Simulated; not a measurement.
```yaml
crystal:
  periodic: [false, false, false]
  atoms:
    - {symbol: Mo, position_ang: [0.145830, 0.274308, -1.673567]}
    - {symbol: C, position_ang: [1.854581, -1.948115, 2.760423]}
    - {symbol: C, position_ang: [-1.257278, -2.381358, 2.678162]}
    - {symbol: C, position_ang: [-2.654933, 0.432874, 2.758656]}
    - {symbol: C, position_ang: [-0.388247, 2.635607, 2.908558]}
    - {symbol: C, position_ang: [2.395116, 1.166139, 2.909455]}
    - {symbol: H, position_ang: [3.527102, -3.687532, 2.721636]}
    - {symbol: H, position_ang: [-2.379862, -4.507504, 2.491558]}
    - {symbol: H, position_ang: [-5.034606, 0.832704, 2.718360]}
    - {symbol: H, position_ang: [-0.735566, 5.021176, 3.029489]}
    - {symbol: H, position_ang: [4.560854, 2.224846, 3.031347]}
    - {symbol: N, position_ang: [3.501064, 0.308645, -3.919909]}
    - {symbol: O, position_ang: [5.789196, 0.415158, -5.116540]}
    - {symbol: N, position_ang: [-1.703039, 3.073895, -3.920407]}
    - {symbol: O, position_ang: [-2.894823, 5.029715, -5.117578]}
    - {symbol: C, position_ang: [-1.796206, -3.379873, -3.651333]}
    - {symbol: N, position_ang: [-2.929162, -5.510684, -4.608333]}
basis:
  gaussian: {orbitals: def2-mTZVPP, final_grid: {core_spheres: 20, valence_spheres: 16, degree: 47}}
hamiltonian: {xc: {name: wPBEh}}
scf: {omitted_lower_state_checks: [starts]}
```

```sh
$ dft run in.yaml --threads 2 --pin off --events-out ev --progress --plain --max-ram 22528MiB --backend cuda --devices 0, --max-vram 18GiB
```

Shortened log:

```
Functional definition: wPBEh
2536 factors; their error is unknown
215 factors; integrals over basis functions are off by at most 7.3e-6 eV
mean field evaluation 1: about -16179.4721 eV, gradient 2.6e2 eV
mean field evaluation 2: about -12922.0711 eV, gradient 6.2e2 eV
mean field evaluation 4: about -15910.5426 eV, gradient 3.3e2 eV
mean field evaluation 8: about -16578.0378 eV, gradient 4.9e1 eV
mean field evaluation 16: about -16603.3184 eV, gradient 5.5e0 eV
mean field evaluation 32: about -16604.8892 eV, gradient 2.8e0 eV
mean field evaluation 64: about -16604.9585 eV, gradient 5.5e-2 eV
mean field evaluation 96: about -16604.9747 eV, gradient 7.5e-3 eV
mean field -16604.97427341 eV, -610.2215492918 hartree, gradient 8.0e-6 eV, S^2 0.000000; 0 other end points of the search recorded, 0 dependent functions left out
reference -16604.97436865 eV, -610.2215527919 hartree; 46, 46 occupied and 246, 246 virtual orbitals, 2536 factors
Total energy: -16604.97436865 eV, -610.2215527919 hartree
Checks for a lower state left out: starts
```

In this input the geometry is stretched to more than twice its size. The run converged. The result belongs to that input, not to the species as meant.

In the def2 sets Mo takes a core potential; there is no spin–orbit coupling. The restricted singlet is unstable towards broken spin symmetry in Hartree–Fock (as tested in another run); at RKS ωPBEh/def2-mTZVPP this wasn't settled.

The calculation behind this (17 atoms in its input) took 56 s on one NVIDIA H100 GPU, with 2 threads of AMD EPYC 7R13. The host and GPU were shared with other jobs. The program was a development build.
